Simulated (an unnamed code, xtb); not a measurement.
# Relative energy of two spin states of CBF2S−

We compare I, `F[B-](F)=C=S`, a singlet, with II, the triplet with the links of `F[B-](F)=C=S`. Both are isolated ions in the gas phase, relaxed with r2SCAN-D4/def2-SVPD.

I (Å):

```xyz
5

C     0.3787    0.0414    0.7788
B    -0.2540   -1.2536    0.7351
F     0.3301   -2.3805    0.1713
F    -1.5164   -1.5146    1.2520
S     1.0866    1.4907    0.8275
```

II (Å):

```yaml
atoms:
  - { symbol: C, position_ang: [0.1034, 0.2076, 0.9436] }
  - { symbol: B, position_ang: [-0.3081, -1.2044, 0.7725] }
  - { symbol: F, position_ang: [0.4362, -2.2027, 0.1850] }
  - { symbol: F, position_ang: [-1.5210, -1.7002, 1.1940] }
  - { symbol: S, position_ang: [1.3144, 1.2830, 0.6697] }
```

Q: Estimate which is lower in electronic energy at CCSD(T)/def2-SVPD + ΔMP2/def2-TZVPPD, and by roughly how much.

A: The CCSD(T)/def2-SVPD + ΔMP2/def2-TZVPPD calculation puts structure I lower, by 3.1 kcal/mol.

How the difference moves with the method:

```tsv
level	geometry	E(II) − E(I) (kcal/mol)	departure from the last row (kcal/mol)	job, with rough time for the two
r2SCAN-D4/def2-SVPD	r2SCAN-D4/def2-SVPD	−5.3	−8.3	optimisation, 1.9 min
HF/def2-SVPD	r2SCAN-D4/def2-SVPD	−14.3	−17.3	part of the CCSD(T) run
MP2/def2-SVPD	r2SCAN-D4/def2-SVPD	+2.3	−0.7	part of the CCSD(T) run
CCSD(T)/def2-SVPD	r2SCAN-D4/def2-SVPD	+1.7	−1.4	single point
CCSD(T)/def2-SVPD + ΔMP2/def2-TZVPPD	r2SCAN-D4/def2-SVPD	+3.1		single point, 69 s
```

r2SCAN-D4/def2-SVPD, HF/def2-SVPD put the two in the other order. The largest departure from CCSD(T)/def2-SVPD + ΔMP2/def2-TZVPPD is that of HF/def2-SVPD, 17.3 kcal/mol. The closed-shell reference of I is unstable towards spin breaking, so its energies are less sure. Levels run at GFN2-xTB geometries aren't shown. The last row adds to CCSD(T) the change of the MP2 difference between the two basis sets, here +1.4 kcal/mol.

With harmonic frequencies from r2SCAN-D4/def2-SVPD (ideal gas, rigid rotor, one conformer each, 298.15 K, 1 atm): on the last row, ΔE + ΔZPE = +3.0, ΔH = +2.9, ΔG = +2.1 kcal/mol.

The T1 diagnostic of structure I is large, so the coupled-cluster value is less sure. Open shells are spin-unrestricted. The correlated steps freeze 9 core orbitals. ΔG holds the spin degeneracy. Run with the unnamed code; the last row on 2 threads of Arm Neoverse V1 on a shared host.

Time and hardware: 12 timed runs behind this (inputs of 5 atoms), on 2 threads of Arm Neoverse V1. The machines were shared, so the times are rough. The unnamed code was a development build.
